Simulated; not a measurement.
All-electron atom: I LI in [He] 3s1 (not the ground configuration). All-electron calculation, scalar-relativistic Kohn-Sham, BP86, spin-unpolarised, spherical densities, finite nucleus; Fermi nuclear charge, rms radius 4.75 fm; without spin polarisation the odd electron is poorly described. Program: a radial shooting solver on a logarithmic mesh with Libxc functionals.

Unscreened Slater integrals over Kohn-Sham orbitals (cm^-1). Empty in this configuration: 2s.

F0(3s,3s): 782560
F0(3s,1s): 1180600
G0(3s,1s): 67762
F0(3s,2s): 995510
G0(3s,2s): 89055
F0(1s,1s): 7652000
F0(1s,2s): 2540400
G0(1s,2s): 265620
F0(2s,2s): 1806700

Time and hardware: the calculation behind this took 0.04 s of wall time on one thread (processor not recorded).
